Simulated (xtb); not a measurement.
xtb input (GFN2-xTB):

```bash
xtb mol.xyz --gfn 2 --ohess tight --chrg 0 --uhf 2
```
mol.xyz:
```
3

O     -1.31338120     0.23270602     0.00945047
Se     0.01196990    -0.61425466     0.00955391
O      1.24855310     0.39900299     0.01057968
```

End of the output:

```
    mode    ω/cm⁻¹     T·S(HO)/kcal·mol⁻¹    T·S(FR)/kcal·mol⁻¹   T·S(vib)
   ------------------------------------------------------------------------
Note: The following floating-point exceptions are signalling: IEEE_DENORMAL
normal termination of xtb
   ------------------------------------------------------------------------

   temp. (K)  partition function   enthalpy   heat capacity  entropy
                                   cal/mol     cal/K/mol   cal/K/mol   J/K/mol
 298.15  VIB   1.37                  377.689      3.145      1.888
         ROT  0.108E+05              888.752      2.981     21.439
         INT  0.148E+05             1266.441      6.126     23.327
         TR   0.113E+28             1481.254      4.968     40.010
         TOT                        2747.6953    11.0943    63.3369   265.0017

       T/K    H(0)-H(T)+PV         H(T)/Eh          T*S/Eh         G(T)/Eh
   ------------------------------------------------------------------------
    298.15    0.437873E-02    0.848270E-02    0.300934E-01   -0.216107E-01
   ------------------------------------------------------------------------

         :::::::::::::::::::::::::::::::::::::::::::::::::::::
         ::                  THERMODYNAMIC                  ::
         :::::::::::::::::::::::::::::::::::::::::::::::::::::
         :: total free energy         -11.172994943993 Eh   ::
         ::.................................................::
         :: total energy              -11.151384227175 Eh   ::
         :: zero point energy           0.004103970378 Eh   ::
         :: G(RRHO) w/o ZPVE           -0.025714687196 Eh   ::
         :: G(RRHO) contrib.           -0.021610716818 Eh   ::
         :::::::::::::::::::::::::::::::::::::::::::::::::::::

optimized geometry written to: xtbopt.xyz

           -------------------------------------------------
          | TOTAL ENERGY              -11.151384227175 Eh   |
          | TOTAL ENTHALPY            -11.142901525624 Eh   |
          | TOTAL FREE ENERGY         -11.172994943993 Eh   |
          | GRADIENT NORM               0.000029327515 Eh/α |
          | HOMO-LUMO GAP               5.433160094873 eV   |
           -------------------------------------------------

------------------------------------------------------------------------
------------------------------------------------------------------------
 total:
 SCF:
 ANC optimizer:
 analytical hessian:
```
